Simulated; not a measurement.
System: CH$_{2}$ClF, charge 0, singlet. CH2ClF (chloro(fluoro)methane, SMILES FCCl).
B3LYP-D3(BJ)/def2-TZVP minimum from the program:
```xyz
5

F     -1.3558     0.7711    -0.0633
C     -0.6911    -0.4140     0.0650
Cl     1.0724    -0.1496    -0.0054
H     -0.9215    -0.8485     1.0343
H     -0.9607    -1.0650    -0.7626
```

Total energies in hartree. Radicals and triplets start from unrestricted determinants; spin-orbit coupling is neglected. Correlated methods leave the cores frozen. No relativity. For partners of very few electrons the exact lower level stands in for a higher one.

| species | HF/cc-pV(T+d)Z | CCSD(T)/cc-pV(T+d)Z | HF/cc-pV(Q+d)Z | CCSD(T)/cc-pV(Q+d)Z | CCSD(T)/cc-pV(D+d)Z | CCSDT(Q)/cc-pV(D+d)Z |
|---|---|---|---|---|---|---|
| 1: CH2ClF (SMILES ClCF) | -598.03366 | -598.69579 | -598.04853 | -598.76413 | -598.47396 | -598.47559 |
| 2: F (doublet) | -99.40552 | -99.62036 | -99.41377 | -99.65026 | -99.52757 | -99.52776 |
| 3: C (triplet) | -37.69157 | -37.78076 | -37.69331 | -37.78654 | -37.76038 | -37.76071 |
| 4: Cl (doublet) | -459.48556 | -459.67356 | -459.48916 | -459.69449 | -459.60403 | -459.60445 |
| 5: H (doublet) | -0.49981 | -0.49981 | -0.49995 | -0.49995 | -0.49928 | -0.49928 |

### Question
Work out the enthalpy of formation at 298 K (by atomisation, with harmonic B3LYP-D3(BJ) thermal terms and the atoms' measured values of the G2/97 table; no spin-orbit terms) in kcal/mol: take Hartree-Fock from cc-pV(Q+d)Z, extrapolate the CCSD(T) correlation energy as X^-3 (X = 3, 4), and add CCSDT(Q) - CCSD(T) in cc-pV(D+d)Z. The further terms named in the bracket sum to +0.53858 hartree. 1 hartree = 627.51 kcal/mol.

### Answer

Species 1: correlation (64·(-0.71560) - 27·(-0.66213))/37 = -0.75462; step -0.00163; E1 = -598.04853 + (-0.75462) + (-0.00163) = -598.80478
Species 2: correlation (64·(-0.23649) - 27·(-0.21484))/37 = -0.25229; step -0.00019; E2 = -99.41377 + (-0.25229) + (-0.00019) = -99.66625
Species 3: correlation (64·(-0.09323) - 27·(-0.08919))/37 = -0.09618; step -0.00033; E3 = -37.69331 + (-0.09618) + (-0.00033) = -37.78982
Species 4: correlation (64·(-0.20533) - 27·(-0.18800))/37 = -0.21798; step -0.00042; E4 = -459.48916 + (-0.21798) + (-0.00042) = -459.70756
Species 5: correlation (64·(0.00000) - 27·(0.00000))/37 = 0.00000; step +0.00000; E5 = -0.49995 + (0.00000) + (+0.00000) = -0.49995
+1·E1 -1·E2 -1·E3 -1·E4 -2·E5 +0.53858 = -0.10267 hartree = -64.4 kcal/mol. Measured: -63.0 kcal/mol, -263.7 kJ/mol (Active Thermochemical Tables 1.112 (ions: stationary electron), as tabulated in the package chemicals); atomic spin-orbit terms, which the calculations lack, would raise the computed values. The composite differs from it by -1.4 kcal/mol; core, relativistic and spin-orbit terms are not in it.
